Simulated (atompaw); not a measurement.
## Cm (Z = 96) PAW (atompaw): all-electron and pseudo phase curves

Cm, PAW, made with atompaw 4.2.0.5 (PBE, scalar-relativistic). Core [Xe] 4f14 5d10, reference 5f6 6s2 6p6 6d2 7s2 7p0. Waves: 6s (bound): rc 2.25 bohr; 7s (bound): rc 3.00 bohr; 6p (bound): rc 2.00 bohr; 7p (bound, empty): rc 2.50 bohr; 6d (bound): rc 3.00 bohr; 6d channel at 0.3 Ry: rc 3.00 bohr; 5f (bound): rc 0.90 bohr; 5f channel at 2.4 Ry: rc 0.90 bohr. Local part: troulliermartins scheme with l = 4 at 0 Ry, radius 2.80 bohr. Core correction: smooth core density matched at 2.45 bohr. Augmentation charge: sinc compensation charge, radius 2.15 bohr; PAW radius 3.00 bohr; waves and projectors: custom rrkj gramschmidtortho.

The phase is arctan(r·u′/u) with u = r·R(r), unwrapped; energies in Ry, scanned from -6 to 5 Ry. A pole is an energy at which the radial function vanishes at the test radius. The pseudo phase is shifted by a multiple of π to meet the all-electron one at the reference energy, and phase errors are pseudo minus all-electron; the curves can meet again beyond the range given. Levels narrower than the energy grid can be missing from the lists of poles.

Q: For each channel, where are the poles, and over which energies does the pseudopotential scatter like the atom?

A:

| channel | radius (bohr) | reference energy (Ry) | poles, all-electron | poles, pseudo | unbroken range about the reference energy with phases within 0.05 rad | phase error 1 Ry above the reference energy (rad) |
| --- | --- | --- | --- | --- | --- | --- |
| s | 3.02 | -0.36 | -4.33, 1.87 | -4.33, 1.45, 4.57 | below 1.4 | -0.022 |
| p | 3.02 | -0.09 | -1.94, 3.67 | -1.94, 2.91 | below 0.9 | -0.049 |
| d | 3.02 | -0.21 | 0.58 | 0.58 | below 2.7 | -0.000 |
| f | 3.02 | -0.78 | -0.73, 3.55 | -0.73, 3.56 | the whole range | +0.001 |

Phases in the d channel:

```csv
E (Ry),all-electron,pseudo
-6.00,1.432,1.432
-5.52,1.426,1.426
-5.04,1.419,1.418
-4.56,1.410,1.410
-4.08,1.400,1.400
-3.60,1.387,1.387
-3.12,1.371,1.371
-2.64,1.351,1.350
-2.16,1.321,1.320
-1.68,1.273,1.273
-1.20,1.182,1.182
-0.72,0.911,0.911
-0.24,-0.632,-0.632
0.24,-1.431,-1.431
0.72,-1.606,-1.606
1.20,-1.703,-1.704
1.68,-1.797,-1.798
2.16,-1.938,-1.944
2.64,-2.274,-2.313
3.12,-3.368,-3.515
3.60,-4.209,-4.271
4.08,-4.454,-4.488
4.56,-4.560,-4.585
```

The atompaw run behind this took 11 s (wall time) on one thread (processor not recorded).
